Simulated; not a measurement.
The input:
Input:
```yaml
crystal:
  periodic: [false, false, false]
  atoms:
    - {symbol: C, position_ang: [0.00000000, 0.00000000, 0.00000000]}
    - {symbol: H, position_ang: [-0.02919909, 1.10223453, -0.00753304]}
    - {symbol: H, position_ang: [0.96917603, -0.52580274, 0.00772045]}
    - {symbol: H, position_ang: [-0.93997694, -0.57643180, -0.00018741]}
basis:
  gaussian:
    orbitals: def2-SVP
total_charge: 1
magnetization: {spin_polarized: false}
correlation: {method: mp2}
```

What is the computed MP2 correlation energy (MP2/def2-SVP)?

-0.1075 Eh

Give the total energy at the level MP2/def2-SVP.

-39.3091 Eh

Predict the number of basis functions from MP2/def2-SVP.

29
